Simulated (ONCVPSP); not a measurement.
**Building the ONCV potential for Pa (LDA (Perdew-Wang 92), scalar-relativistic).**

- Element: protactinium
- Generator: ONCVPSP 4.0.1
- Type: optimised norm-conserving Vanderbilt (ONCV)
- Functional: LDA (Perdew-Wang 92)
- Relativity: scalar-relativistic
- Frozen core: [Xe] 4f14 5d10
- Valence charge: 13
- Reference configuration: 5f2 6s2 6p6 6d1 7s2
- Partial waves: 6s+7s: rc 2.70 bohr, ncon 4, nbas 7, qcut 3.4 1/bohr, 3 projectors, debl 2.6 Ha; 6p: rc 3.00 bohr, ncon 5, nbas 9, qcut 3.7 1/bohr, 2 projectors, debl 0.6 Ha; 6d: rc 3.55 bohr, ncon 4, nbas 9, qcut 4.6 1/bohr, 2 projectors, debl 3.9 Ha; 5f: rc 1.65 bohr, ncon 4, nbas 9, qcut 9 1/bohr, 1 projector
- Local potential: polynomial inside 1.15 bohr (lpopt 5, dvloc0 0 Ha)
- Core correction: none

In the p channel the program set the typed energies aside and used -0.828, 0.250 Ha.

All-electron outer shells of the reference configuration (LDA (PZ), scalar-relativistic, ld1.x):

| shell | level (eV) | outermost node (bohr) | outermost maximum (bohr) |
| --- | --- | --- | --- |
| 5d | -93.14 | 0.43 | 0.82 |
| 6s | -45.90 | 0.80 | 1.39 |
| 6p | -22.53 | 0.91 | 1.65 |
| 7s | -4.33 | 1.79 | 3.54 |
| 6d | -2.51 | 1.10 | 2.49 |
| 5f | -2.50 | 0.45 | 1.11 |

What the tests gave:

| Property | Result |
| --- | --- |
| Cutoffs needed | 35 Ha and 39 Ha (the cutoffs (Ha) at which the residual kinetic energy of the hardest occupied pseudo-wave falls to 1 and 0.1 mHa per electron) |
| Ghost test | ghosts flagged at negative energy: s at -88.6 eV, p at -57.7 eV; GHOST(+) flagged for d at 86.9 eV; a true bound ghost makes a file unfit for plane-wave use |
| Configuration tests | 1 of 4 tests not solved or not reliable |

Generation and tests took about 6.2 s on one core of a shared server CPU.
